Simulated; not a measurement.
Two structures of C3H11B, closed shell, reached by relaxing down either side of one saddle point (PBE0-D4/def2-TZVP). Energies are electronic, without zero-point energy. Program: an electronic-structure code. Basis: def2-TZVPP and def2-QZVPP. Cores are frozen in the correlated methods. Extrapolation: Hartree–Fock as exp(−7.88 √X), correlation as X^−2.97. First:

B1  (-0.671, 1.099, 0.665)
C2  (0.214, 0.057, 1.393)
C3  (-0.116, -1.419, 1.226)
H4  (-1.772, 0.819, 0.278)
H5  (-0.304, 2.236, 0.563)
H6  (1.283, 0.270, -1.660)
C7  (0.387, 0.399, -2.266)
H8  (0.046, 0.361, 2.447)
H9  (1.282, 0.255, 1.246)
H10  (0.094, -1.753, 0.207)
H11  (0.466, -2.051, 1.902)
H12  (-1.175, -1.610, 1.417)
H13  (-0.157, 1.286, -1.938)
H14  (-0.252, -0.478, -2.171)
H15  (0.674, 0.528, -3.310)
(Å)

Second:

B1  (-0.816, 1.496, -0.567)
C2  (0.927, -0.373, 1.190)
C3  (0.101, -1.646, 1.158)
H4  (-1.769, 1.075, 0.028)
H5  (-0.297, 2.497, -0.162)
H6  (1.512, -0.248, 0.276)
C7  (-0.357, 0.840, -1.894)
H8  (0.292, 0.512, 1.310)
H9  (1.627, -0.368, 2.030)
H10  (0.736, -2.528, 1.051)
H11  (-0.480, -1.766, 2.075)
H12  (-0.603, -1.643, 0.323)
H13  (-0.970, 1.347, -2.661)
H14  (-0.585, -0.223, -1.988)
H15  (0.682, 1.029, -2.170)
(Å)

(1) Which bonds change from the first to the second?

(2) Give the saddle point's structure and its height above each. (To be estimated.)

T1 diagnostic: at most 0.009.

Results:

(1) C₂H₇B ([BH2][CH2][CH3]) + CH₄ → CH₅B ([BH2][CH3]) + C₂H₆ (CC); bonds formed: B1–C7, C2–H6; bonds broken: B1–C2, H6–C7.

(2) Computed: 1.449 eV above the first and 1.464 eV above the second (CCSD(T) at an estimated basis limit (MP2 extrapolated from triple and quadruple zeta, plus CCSD(T) − MP2 in triple zeta)).
```
atom    x (Å)    y (Å)    z (Å)
  B1  -0.4621   1.0234  -0.0978
  C2   0.4016   0.0032   1.0433
  C3  -0.0119  -1.4581   1.1111
  H4  -1.6141   0.7204   0.0043
  H5  -0.0916   2.1470   0.0762
  H6   0.3946   0.1753  -0.4065
  C7   0.0197   0.5830  -1.7344
  H8   0.0632   0.5418   1.9290
  H9   1.4934   0.1054   1.0409
 H10   0.3161  -2.0195   0.2308
 H11   0.4149  -1.9542   1.9860
 H12  -1.0987  -1.5484   1.1670
 H13  -0.6037   1.3146  -2.2454
 H14  -0.2767  -0.4093  -2.0793
 H15   1.0555   0.7754  -2.0253
```

Labels in which every atom is bracketed show which atoms are joined, not bond orders.

For scale, one of the runs: CCSD(T)/def2-TZVPP, 278 basis functions, launched by `dft run in.yaml --threads 4 --pin off --events-out ev --progress --plain --max-ram 9574MiB`. Hardware: 4 CPU threads of an Arm Neoverse V1, shared host. Wall time 3.1 min; peak host memory 8.1 GiB.
